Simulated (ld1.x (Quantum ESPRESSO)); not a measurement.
## potassium (K) PAW: all-electron and pseudo phase curves

```
Element                 : potassium
Generator               : ld1.x (Quantum ESPRESSO) 7.5
Type                    : PAW
Functional              : LDA (PZ)
Relativity              : scalar-relativistic
Frozen core             : [Ne]
Valence charge          : 9
Reference configuration : 3s2 3p6 3d1 4s0 4p0
Partial waves           : 3s (bound): rcut 1.70, rcutus 1.85 bohr; 4s (bound, empty): rcut 1.70, rcutus 1.85 bohr; 3p (bound): rcut 2.50, rcutus 2.95 bohr; 4p (bound, empty): rcut 2.50, rcutus 2.95 bohr; 3d (bound): rcut 4.25, rcutus 4.80 bohr; 3d channel at 0.7 Ry: rcut 4.25, rcutus 4.80 bohr
Local potential         : all-electron potential smoothed inside 1.80 bohr (lloc = -1)
Core correction         : Bessel-smoothed model core, default radius (core density twice the valence density)
Augmentation charge     : BESSEL, radius 1.50 bohr
```

The phase is arctan(r·u′/u) with u = r·R(r), unwrapped; energies in Ry, scanned from -5 to 5 Ry. A pole is an energy at which the radial function vanishes at the test radius. The pseudo phase is shifted by a multiple of π to meet the all-electron one at the reference energy, and phase errors are pseudo minus all-electron; the curves can meet again beyond the range given. Levels narrower than the energy grid can be missing from the lists of poles.

```csv
channel,radius (bohr),reference energy (Ry),"poles, all-electron","poles, pseudo",unbroken range about the reference energy with phases within 0.05 rad,phase error 1 Ry above the reference energy (rad)
s,5.20,-0.23,"0.06, 1.91, 4.76","0.06, 1.92, 4.83",below 3.1,+0.003
p,5.20,-0.11,"0.41, 2.33","-0.26, 0.20, 1.24, 4.76",-0.2 to -0.1,-2.762
d,5.20,-0.05,"0.11, 1.14, 3.04","0.11, 1.14, 3.41",below 1.8,-0.000
```

The ghost test of this file was not conclusive. Its overlap operator is not positive definite in a basis up to 400 Ry (lowest eigenvalue s -0.10, p -40.81), so the file is unfit for use: the generalised eigenproblem breaks down once the basis is large enough, and its test numbers describe a broken file.

Phases in the s channel:

```tsv
E (Ry)	all-electron	pseudo
-5.00	1.482	1.482
-4.74	1.480	1.480
-4.48	1.477	1.477
-4.22	1.474	1.474
-3.96	1.471	1.471
-3.70	1.467	1.467
-3.44	1.463	1.463
-3.18	1.458	1.458
-2.92	1.452	1.452
-2.66	1.447	1.447
-2.40	1.438	1.438
-2.14	1.429	1.429
-1.88	1.418	1.418
-1.62	1.403	1.403
-1.36	1.383	1.383
-1.10	1.354	1.354
-0.84	1.302	1.302
-0.58	1.180	1.180
-0.32	0.360	0.360
-0.06	-1.441	-1.441
0.20	-1.664	-1.664
0.46	-1.822	-1.822
0.72	-2.242	-2.240
0.98	-4.023	-4.020
1.24	-4.496	-4.495
1.50	-4.621	-4.620
1.76	-4.684	-4.684
2.02	-4.730	-4.729
2.28	-4.773	-4.772
2.54	-4.827	-4.824
2.80	-4.921	-4.913
3.06	-5.231	-5.186
3.32	-7.091	-6.955
3.58	-7.617	-7.596
3.84	-7.732	-7.722
4.10	-7.785	-7.778
4.36	-7.817	-7.812
4.62	-7.842	-7.837
4.88	-7.863	-7.858
```

The run behind this took 1.1 s on one thread (processor not recorded).
